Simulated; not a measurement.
`B[AsH]C[SiH3]` + `BN` → `BNB` + `[SiH3]C[AsH2]`  (cleavage of the B–As bond)

Calculated with an electronic-structure code (gas phase, PBE0-D4/def2-TZVP geometries, no zero-point term in ΔE). CCSD(T)/CBS adds triple-zeta CCSD(T) − MP2 to the extrapolated MP2 energy (def2 sets, frozen cores). This one scheme is used for every species. DFT in def2-TZVPP. B3LYP here is the variant with VWN-RPA as its local correlation; programs differ in this. For As outer-core shells are correlated without core-valence functions, which leaves a few kJ/mol of doubt a bond. Scalar relativity is left out up to krypton. Each species was taken in one conformer, which may not be the lowest.

| level | ΔE (kJ/mol) | difference from CCSD(T)/CBS |
| --- | --- | --- |
| PBE-D4 | -68.2 | 7.8 |
| r2SCAN-D4 | -73.5 | 2.5 |
| PBE0-D4 | -73.0 | 3.0 |
| B3LYP-D4 | -81.0 | -5.0 |
| ωB97X-V | -80.6 | -4.6 |
| ωB97M-V | -82.4 | -6.4 |
| B2PLYP | -82.4 | -6.4 |
| PBE | -70.5 | 5.5 |
| r2SCAN | -74.2 | 1.8 |
| PBE0 | -75.2 | 0.8 |
| B3LYP | -84.8 | -8.8 |
| HF/def2-TZVPP | -98.5 | -22.5 |
| MP2/def2-TZVPP | -77.2 | -1.2 |
| SCS-MP2/def2-TZVPP | -82.6 | -6.6 |
| CCSD/def2-TZVPP | -80.5 | -4.5 |
| CCSD(T)/def2-TZVPP | -77.3 | -1.3 |
| HF/def2-QZVPP | -99.6 | -23.6 |
| MP2/def2-QZVPP | -76.8 | -0.8 |
| SCS-MP2/def2-QZVPP | -82.4 | -6.4 |
| HF/CBS(def2) | -99.7 | -23.7 |
| MP2/CBS(def2) | -75.8 | 0.2 |
| CCSD/CBS(def2) | -79.2 | -3.2 |
| CCSD(T)/CBS | -76.0 | 0 |

Largest T1 diagnostic among the species: 0.014.

The D4 term adds +3.8 kJ/mol with B3LYP and +2.2 kJ/mol with PBE0; it sums over pairs of atoms, weighted by their polarisabilities, and B3LYP, whose exchange is more repulsive, gets the larger term. From PBE to PBE0 (25 % exact exchange), in def2-TZVPP and without D4, ΔE moves by −4.7 kJ/mol. In def2-TZVPP, CCSD(T) changes the Hartree–Fock value by +21.2 kJ/mol (the triples alone add +3.2 kJ/mol) and MP2 changes it by +21.3 kJ/mol.

CCSD(T)/CBS has its own doubt, a few kJ/mol and more with outer-core shells, so smaller differences from it don't rank the levels.

Wall times of runs on species here (6 to 12 atoms): PBE-D4/def2-TZVPP single point (4 runs), 0.7 to 3.7 s each on 2 to 4 threads; B97M-V/def2-TZVPP single point (3 runs), 1.8 to 16 s each on 2 threads; r2SCAN-D4/def2-TZVPP single point (4 runs), 1.1 to 8.5 s each on 2 to 4 threads; PBE0-D4/def2-TZVP relaxation (4 runs), 3.3 s to 2.7 min each on 2 to 4 threads; MP2/def2-QZVPP single point (3 runs), 5.5 to 45 s each on 2 to 4 threads; CCSD(T)/def2-TZVPP single point (4 runs), 2.1 s to 2.7 min each on 2 to 4 threads. They ran on Arm Neoverse V1 or Arm Neoverse V2 (where recorded). Some hosts were shared, and the program was a development build.
